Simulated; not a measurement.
Consider the redistribution: `CC[SiH2][GaH2]` + `BCB` → `BC[SiH2]CC` + `[BH2][GaH2]`.

Computed with an electronic-structure code on PBE0-D4/def2-TZVP structures; ΔE is electronic, products minus reactants. CCSD(T)/CBS is the MP2 limit (def2-TZVPP, def2-QZVPP) plus CCSD(T) − MP2 in def2-TZVPP, frozen cores. DFT in def2-TZVPP. For Ga outer-core shells are correlated without core-valence functions, which leaves a few kJ/mol of doubt a bond. Scalar relativity is left out up to krypton. One conformer a species, not always the lowest.

```tsv
level	ΔE (kcal/mol)
PBE-D4	8.3
PBE0-D4	8.2
ωB97M-V	6.7
MP2/def2-TZVPP	6.6
SCS-MP2/def2-TZVPP	6.5
CCSD/def2-TZVPP	6.6
MP2/def2-QZVPP	6.4
MP2/CBS(def2)	6.4
```

**Question.** What does CCSD(T)/CBS give? (Estimate.)

**Answer.** The program gave: +6.5 kcal/mol. The listed levels differ from it by 1.8, 1.7, 0.2, 0.1, 0.0, 0.1, -0.1, -0.1 kcal/mol.

Largest T1 diagnostic among the species: 0.014.

In def2-TZVPP, CCSD(T) changes the Hartree–Fock value by −0.8 kcal/mol (the triples alone add +0.0 kcal/mol) and MP2 changes it by −0.9 kcal/mol.

CCSD(T)/CBS has its own doubt, a few kJ/mol and more with outer-core shells, so smaller differences from it don't rank the levels.

Wall times of runs on species here (6 to 16 atoms): PBE-D4/def2-TZVPP single point (4 runs), 1.4 to 4.3 s each; PBE0-D4/def2-TZVP vibrational analysis (3 runs), 33 s to 1.9 min each. They ran on 2 to 4 threads of Arm Neoverse V1 or Intel Xeon 6975P-C. The hosts were shared, and the program was a development build.
